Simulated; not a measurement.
The numbers below are computed, except where a source is named.
Minus the highest occupied eigenvalue as an estimate of the ionisation energy, Np to Np19+. The LB94 potential has the -1/r tail that LDA and GGA lack but no energy functional. Level of theory: Dirac Kohn-Sham, LB94 model potential, spin-unpolarised, spherical densities, finite nucleus; open shells fill j = l - 1/2 first; Fermi nuclear charge, rms radius 5.7436 fm (a radial shooting solver on a logarithmic mesh with Libxc functionals).

| species | configuration | HOMO | -e(HOMO) (eV) | <r> (bohr) | IE, NIST (eV) | kind |
|---|---|---|---|---|---|---|
| Np | [Rn] 5f4 6d1 7s2 | 6d3/2 | 6.098 | 2.89 | 6.266 | exp. |
| Np+ | [Rn] 5f4 6d1 7s1 | 6d3/2 | 12.713 | 2.71 | 11.5 | semi-emp. |
| Np2+ | [Rn] 5f5 | 5f5/2 | 21.139 | 1.41 | 19.7 | semi-emp. |
| Np3+ | [Rn] 5f4 | 5f5/2 | 34.639 | 1.32 | 33.8 | semi-emp. |
| Np4+ | [Rn] 5f3 | 5f5/2 | 49.634 | 1.25 | 48 | theory |
| Np5+ | [Rn] 5f2 | 5f5/2 | 65.883 | 1.19 | 65 | theory |
| Np6+ | [Rn] 5f1 | 5f5/2 | 83.232 | 1.15 | 92 | theory |
| Np7+ | [Hg] 5f1 6p5 | 5f5/2 | 98.516 | 1.13 | 107 | theory |
| Np8+ | [Hg] 5f1 6p4 | 5f5/2 | 114.34 | 1.11 | 121 | theory |
| Np9+ | [Hg] 5f1 6p3 | 5f5/2 | 130.70 | 1.10 | 136 | theory |
| Np10+ | [Hg] 5f1 6p2 | 5f5/2 | 147.60 | 1.08 | 151 | theory |
| Np11+ | [Hg] 6p2 | 6p1/2 | 184.20 | 1.36 | 179 | theory |
| Np12+ | [Hg] 6p1 | 6p1/2 | 201.51 | 1.34 | 196 | theory |
| Np13+ | [Hg] | 6s1/2 | 243.00 | 1.25 | 233 | theory |
| Np14+ | [Xe] 4f14 5d10 6s1 | 6s1/2 | 262.08 | 1.24 | 252 | theory |
| Np15+ | [Xe] 4f14 5d10 | 5d5/2 | 357.01 | 0.831 | 355 | theory |
| Np16+ | [Xe] 4f14 5d9 | 5d5/2 | 384.13 | 0.822 | 382 | theory |
| Np17+ | [Xe] 4f14 5d8 | 5d5/2 | 411.73 | 0.812 | 408 | theory |
| Np18+ | [Xe] 4f14 5d7 | 5d5/2 | 439.82 | 0.803 | 438 | theory |
| Np19+ | [Xe] 4f14 5d6 | 5d5/2 | 468.37 | 0.794 | 466 | theory |

Reference values: NIST Atomic Spectra Database (exp. = measured, semi-emp. = semi-empirical, theory = theoretical value adopted there). Spin polarisation and multiplet splitting are left out.

Beside tabulated values, note that spin-unpolarised runs miss the spin-polarisation part of the exchange energy of open shells.

Timing: 20 timed runs behind this took 0.31 to 6.9 s of wall time each (median 0.39 s), on one thread (processor not recorded).
